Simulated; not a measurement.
Values are calculated unless marked as measured or tabulated.
How relativity changes the ionisation of the berkelium ion Bk+ ([Rn] 5f9 7s1) to Bk2+ ([Rn] 5f9). Spin-unpolarised spherical Kohn-Sham, PBE, point nucleus unless stated (finite: rms radius 5.8153 fm), a radial shooting solver on a logarithmic mesh with Libxc functionals. A level marked "c x" has the speed of light scaled by that factor and shares open shells by 2j + 1; other Dirac levels either fill j = l - 1/2 first or share by 2j + 1.

level                               E(Bk+) (hartree)  E(Bk2+) (hartree)  IE (eV)   HOMO  <r> HOMO (bohr)
non-rel.                                 -29104.3729        -29103.9997   10.155     7s            4.266
scalar-rel.                              -32077.2087        -32076.7612   12.179     7s            3.625
scalar-rel., finite nucleus              -32047.8795        -32047.4327   12.157     7s            3.630
Dirac, 2j+1 shares                       -32228.8797        -32228.4316   12.191  7s1/2            3.627
Dirac, low j first                       -32228.9941        -32228.5468   12.170  5f7/2            1.274
Dirac, 2j+1 shares, finite nucleus       -32198.8421        -32198.3949   12.170  7s1/2            3.633
Dirac, c x 0.85                          -34251.8619        -34251.3480   13.985  5f7/2            1.368
Dirac, c x 1.25                          -30872.3487        -30871.9369   11.203  7s1/2            3.900
Dirac, c x 10                            -29127.7691        -29127.3955   10.168  7s1/2            4.261

NIST Atomic Spectra Database: 11.9 eV (semi-empirical). The relativistic part of the total energy of Bk+ is -3094 hartree (Dirac, 2j+1 shares, finite nucleus), 11 % of the non-relativistic value. Spin polarisation and multiplet splitting of open shells are left out at every level.

Beside tabulated values, note that relativity, absent from the non-relativistic runs, is large for the heavy elements, and spin-unpolarised runs miss the spin-polarisation part of the exchange energy of open shells, and scalar-relativistic runs lack spin-orbit coupling.

Time and hardware: 18 timed runs behind this took 0.1 to 0.2 s of wall time each (median 0.17 s), on one thread (processor not recorded).
